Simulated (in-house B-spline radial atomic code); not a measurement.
Ionisation energies along the 35-electron series, configuration [Ar] 3d10 4s2 4p5, as differences of self-consistent energies. Dirac energy differences include first-order Breit, QED and recoil terms. NIST's values go from ground level to ground level; the uncertainty of those that are theory runs from under 0.1 % in few-electron ions to several per cent in heavy many-electron ones. Computed with a radial B-spline atomic code at the basis-set limit: Dirac-Hartree-Fock, average of the configuration, finite nuclei.

```
  ion  configuration after  ionisation energy (eV)  IE/(q+1)² (eV)  Breit and QED recoil part (eV)  tabulated value (eV)    tabulated kind  computed minus tabulated (eV)
Ir42+    [Ar] 3d10 4s2 4p4                  2180.0           1.179                         -2.3823                  2139  tabulated theory                             41
Pt43+    [Ar] 3d10 4s2 4p4                  2272.2          1.1737                         -2.5269                  2228  tabulated theory                             44
Au44+    [Ar] 3d10 4s2 4p4                  2366.4          1.1686                         -2.6775                  2320  tabulated theory                             46
Hg45+    [Ar] 3d10 4s2 4p4                  2462.7          1.1638                         -2.8345                  2412  tabulated theory                             51
Tl46+    [Ar] 3d10 4s2 4p4                  2560.9          1.1593                          -2.998                  2508  tabulated theory                             53
Pb47+    [Ar] 3d10 4s2 4p4                  2661.2           1.155                         -3.1682                  2605  tabulated theory                             56
Bi48+    [Ar] 3d10 4s2 4p4                  2763.5           1.151                         -3.3453                  2703  tabulated theory                             61
Po49+    [Ar] 3d10 4s2 4p4                  2867.9          1.1472                         -3.5295                  2803  tabulated theory                             65
At50+    [Ar] 3d10 4s2 4p4                  2974.4          1.1436                         -3.7211                  2905  tabulated theory                             69
Rn51+    [Ar] 3d10 4s2 4p4                  3083.0          1.1402                         -3.9201                  3010  tabulated theory                             73
Fr52+    [Ar] 3d10 4s2 4p4                  3193.7          1.1369                         -4.1269                  3115  tabulated theory                             79
```

Where a p, d or f electron is removed, the computed value is a mean over both j, so part of the spin-orbit splitting enters the gap to the tabulated one, beside averaging over terms, missing correlation and the tabulated value's own uncertainty.

Cost: 22 timed runs behind this needed 0.48 to 1.2 s of wall time each (median 0.65 s), on one thread (processor not recorded).
